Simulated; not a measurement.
Values are calculated unless marked as measured or tabulated.
All-electron atom: Pa5+ in [Rn].

Level of theory: Dirac Kohn-Sham, LDA (Slater exchange, Perdew-Wang correlation), spin-unpolarised, spherical densities, finite nucleus; Fermi nuclear charge, rms radius 5.6995 fm (a radial shooting solver on a logarithmic mesh with Libxc functionals).

Energy parts (hartree):
total: -27268.5010
kinetic: 33149.1103
electron-nucleus: -69988.8510
Hartree: 10024.3420
exchange-correlation: -453.1023

Orbitals (lengths in bohr, moments of r in powers of bohr; r(max) is where P^2 peaks):
orbital  occ.  eigenvalue (hartree)    r(max)      <r^2>
1s1/2       2             -4138.008  0.008297  0.0002706
2s1/2       2             -771.4102   0.04942   0.003993
2p1/2       2             -744.5915   0.03533   0.002753
2p3/2       4             -611.5197   0.04414   0.003919
3s1/2       2             -195.5172    0.1394    0.02582
3p1/2       2             -183.1304    0.1290    0.02319
3p3/2       4             -152.5674    0.1466    0.02934
3d3/2       4             -132.5129    0.1127    0.02204
3d5/2       6             -126.2693    0.1174    0.02368
4s1/2       2             -50.93315    0.3104     0.1201
4p1/2       2             -45.34095    0.3062     0.1199
4p3/2       4             -37.40622    0.3406     0.1479
4d3/2       4             -28.37710    0.3284     0.1477
4d5/2       6             -26.91235    0.3384     0.1567
4f5/2       6             -15.04754    0.2883     0.1517
4f7/2       8             -14.66967    0.2926     0.1562
5s1/2       2             -12.80683    0.6469     0.5195
5p1/2       2             -10.64221    0.6660     0.5653
5p3/2       4              -8.77211    0.7380     0.6967
5d3/2       4              -5.57550    0.8001     0.8844
5d5/2       6              -5.29582    0.8237     0.9396
6s1/2       2              -3.51926     1.359      2.349
6p1/2       2              -2.85001     1.469      2.814
6p3/2       4              -2.48173     1.634      3.460

The highest occupied level is 6p3/2 at -67.531 eV. For comparison, the ionisation energy in NIST's Atomic Spectra Database is 72 eV (theoretical). In exact Kohn-Sham theory the highest level is minus the ionisation energy, but local and semilocal functionals leave it too shallow, through self-interaction and a potential that decays too fast; potentials with the right tail come closer. The density falls to 0.001 e/bohr^3 at r = 3.33 bohr.

Cost: the calculation behind this took 0.21 s of wall time on one thread (processor not recorded).
